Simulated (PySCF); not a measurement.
Excitations are Tamm–Dancoff values on a coarser integration grid. The basis has no diffuse functions, so Rydberg states are missing or too high.

Z-matrix (Å, degrees):
```
Na
O 1 2.3460
H 2 0.9748 1 116.14
H 2 0.9981 3 102.85 1 -89.28
Cl 4 2.1752 2 151.99 3 113.62
O 1 2.3466 2 83.28 3 -29.46
H 6 0.9748 1 116.37 2 -171.86
H 6 0.9981 7 102.88 1 -89.31
O 1 2.3467 2 83.53 3 -171.64
H 9 0.9747 1 116.62 2 -29.72
H 9 0.9982 10 102.90 1 -89.36
O 1 2.3474 2 140.10 3 -100.71
H 12 0.9748 1 115.82 2 -100.41
H 12 0.9980 13 102.83 1 -89.16
```
Charge 0, spin multiplicity 1.

Q: Give the S1–T1 gap (TDA), charge on the central atom (meta-Löwdin) and charge on the central atom (Mulliken) at the level PySCF with TPSSh-D3(BJ)/def2-TZVP // PBE-D3(BJ)/def2-SVP.

A: 
| Quantity | Value |
|---|---|
| S1–T1 gap (TDA) | 0.10 eV |
| charge on the central atom (meta-Löwdin) | 0.79 e |
| charge on the central atom (Mulliken) | 0.54 e |
